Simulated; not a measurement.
Reaction (hydrogenolysis of a B–O bond): `BOB1CO1` + H₂ → `B1CO1` + `BO`

Gas-phase electronic energies from the program, PBE0-D4/def2-TZVP geometries. CCSD(T)/CBS is the MP2 limit (def2-TZVPP, def2-QZVPP) plus CCSD(T) − MP2 in def2-TZVPP, frozen cores. This one scheme is used for every species. Functionals use def2-TZVPP. Each species was taken in one conformer, which may not be the lowest.

```json
{"species": "`BOB1CO1`", "B2PLYP energy (Eh)": "-240.63739"}
{"species": "H₂", "B2PLYP energy (Eh)": "-1.16991"}
{"species": "`B1CO1`", "B2PLYP energy (Eh)": "-139.90820"}
{"species": "`BO`", "B2PLYP energy (Eh)": "-101.87466"}
```

Problem. Work out ΔE.

Solution. ΔE = (-139.90820) + (-101.87466) − (-240.63739) − (-1.16991) = 0.02444 Eh = +64.2 kJ/mol. CCSD(T)/CBS gives +65.1 kJ/mol.

Largest T1 diagnostic among the species: 0.016.

Leaving LDA and LC-ωPBE aside and taking each functional with its dispersion term where it has one, the values, not all of them listed here, spread over 8.8 kJ/mol, from PBE-D4 to BHLYP-D4. LDA lies +7.6 kJ/mol from PBE without D4. From BLYP to BHLYP (50 % exact exchange), in def2-TZVPP and without D4, ΔE moves by +5.5 kJ/mol.

Wall-clock times of runs on species here (2 to 9 atoms): PBE0-D4/def2-TZVPP single point (4 runs), 0.05 to 2.3 s each; PBE0-D4/def2-TZVP vibrational analysis (4 runs), 0.15 s to 1.8 min each. They ran on 2 threads of Arm Neoverse V1 or Intel Xeon at 2.6 GHz (where recorded). Some hosts were shared, and the program was a development build.
